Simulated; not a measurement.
The numbers below are computed, except where a source is named.
Ionisation ladder of strontium, from Sr I to Sr XXII. Each ion is in the ground configuration listed by NIST, and IE = E(next ion) - E(this ion). Level of theory: Dirac Kohn-Sham, PBE, spin-unpolarised, spherical densities, finite nucleus; open shells fill j = l - 1/2 first; Fermi nuclear charge, rms radius 4.224 fm (a radial shooting solver on a logarithmic mesh with Libxc functionals).

species       configuration  E (hartree)  IE, Delta-SCF (eV)  -e(HOMO) (eV)   HOMO  IE, NIST (eV)       kind  error (eV)
Sr I               [Kr] 5s2  -3179.76593               5.885          3.526  5s1/2          5.695       exp.      +0.190
Sr II              [Kr] 5s1  -3179.54966              11.005          8.347  5s1/2         11.030       exp.      -0.025
Sr III                 [Kr]  -3179.14522              42.849         36.129  4p3/2         42.884       exp.      -0.035
Sr IV     [Ar] 3d10 4s2 4p5  -3177.57056              56.835         49.710  4p3/2         56.280  semi-emp.      +0.555
Sr V      [Ar] 3d10 4s2 4p4  -3175.48192              71.562         64.083  4p3/2             71  semi-emp.      +0.862
Sr VI     [Ar] 3d10 4s2 4p3  -3172.85207              86.938         79.149  4p3/2             88     theory      -1.062
Sr VII    [Ar] 3d10 4s2 4p2  -3169.65716              104.63         96.449  4p1/2            104     theory        +0.6
Sr VIII   [Ar] 3d10 4s2 4p1  -3165.81212              121.30         112.89  4p1/2          121.2  semi-emp.        +0.1
Sr IX         [Ar] 3d10 4s2  -3161.35432              159.80         150.61  4s1/2          158.3  semi-emp.        +1.5
Sr X          [Ar] 3d10 4s1  -3155.48178              178.53         169.07  4s1/2          177.3       exp.        +1.2
Sr XI             [Ar] 3d10  -3148.92093              323.71         302.73  3d5/2          324.1       exp.        -0.4
Sr XII             [Ar] 3d9  -3137.02487              366.86         344.99  3d5/2            362     theory        +4.9
Sr XIII            [Ar] 3d8  -3123.54301              411.77         389.03  3d5/2            408     theory        +3.8
Sr XIV             [Ar] 3d7  -3108.41080              458.39         434.80  3d5/2            454     theory        +4.4
Sr XV              [Ar] 3d6  -3091.56532              506.68         482.26  3d5/2            499     theory        +7.7
Sr XVI             [Ar] 3d5  -3072.94519              556.60         531.37  3d5/2            562     theory        -5.4
Sr XVII            [Ar] 3d4  -3052.49040              610.78         584.64  3d3/2            612     theory        -1.2
Sr XVIII           [Ar] 3d3  -3030.04470              664.11         637.18  3d3/2            665     theory        -0.9
Sr XIX             [Ar] 3d2  -3005.63924              718.97         691.29  3d3/2            722     theory        -3.0
Sr XX              [Ar] 3d1  -2979.21760              775.33         746.90  3d3/2            774     theory        +1.3
Sr XXI                 [Ar]  -2950.72484              934.33         908.22  3p3/2            932  semi-emp.        +2.3
Sr XXII        [Ne] 3s2 3p5  -2916.38891              987.02         960.56  3p3/2            982  semi-emp.        +4.9

Reference values: NIST Atomic Spectra Database (exp. = measured, semi-emp. = semi-empirical, theory = theoretical value adopted there). Errors are taken from the NIST values before rounding. The ionisation energy per charge of the ion left behind rises most, in proportion, at Sr III ([Kr]), from 5.503 to 14.283 eV. Against the entries that are not theoretical the mean signed error is +0.7 % and the largest +3.3 %. Spin polarisation and multiplet splitting are left out, so open shells lie too high by an amount that depends on their filling.

Beside tabulated values, note that spin-unpolarised runs miss the spin-polarisation part of the exchange energy of open shells.

Timing: 23 timed runs behind this took 0.06 to 0.13 s of wall time each (median 0.09 s), on one thread (processor not recorded).
